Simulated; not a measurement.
Values are calculated unless marked as measured or tabulated.
All-electron atom: the francium ion Fr64+ in [Ar] 3d5. Level of theory: scalar-relativistic Kohn-Sham, PBE, spin-polarised, spherical densities, finite nucleus; open shells are filled with parallel spins first (spin-orbit coupling, left out, can overturn this in heavy ions); Fermi nuclear charge, rms radius 5.6951 fm (a radial shooting solver on a logarithmic mesh with Libxc functionals).

Unscreened Slater integrals over Kohn-Sham orbitals (eV). They are taken over the spin-up orbitals. Empty in this configuration: 4s.

\begin{tabular}{lr}
integral & value \\ \hline
F0(3d,3d) & 177.33 \\
F2(3d,3d) & 91.653 \\
F4(3d,3d) & 59.290 \\
F0(3d,3p) & 164.89 \\
F2(3d,3p) & 79.113 \\
G1(3d,3p) & 84.264 \\
G3(3d,3p) & 56.497 \\
F0(3d,3s) & 165.47 \\
G2(3d,3s) & 67.610 \\
F0(3d,2p) & 224.48 \\
F2(3d,2p) & 67.898 \\
G1(3d,2p) & 63.969 \\
G3(3d,2p) & 36.825 \\
F0(3d,4s) & 102.74 \\
G2(3d,4s) & 10.147 \\
F0(3p,3p) & 157.84 \\
F2(3p,3p) & 78.680 \\
F0(3p,3s) & 158.02 \\
G1(3p,3s) & 102.95 \\
F0(3p,2p) & 209.59 \\
F2(3p,2p) & 53.389 \\
G0(3p,2p) & 21.580 \\
G2(3p,2p) & 23.782 \\
F0(3p,4s) & 100.70 \\
G1(3p,4s) & 10.687 \\
F0(3s,3s) & 158.55 \\
F0(3s,2p) & 207.30 \\
G1(3s,2p) & 21.649 \\
F0(3s,4s) & 100.79 \\
G0(3s,4s) & 8.2259 \\
F0(2p,2p) & 436.37 \\
F2(2p,2p) & 205.29 \\
F0(2p,4s) & 116.25 \\
G1(2p,4s) & 6.5596 \\
F0(4s,4s) & 82.367 \\
\end{tabular}

Derived for the open shells (J is the average intra-shell exchange parameter used in DFT+U). 3d: Racah B = F2/49 - 5 F4/441 = 1.198 eV, C = 35 F4/441 = 4.706 eV, C/B = 3.93, F4/F2 = 0.647, J = (F2 + F4)/14 = 10.78 eV.

The run behind this took 0.14 s of wall time on one thread (processor not recorded).
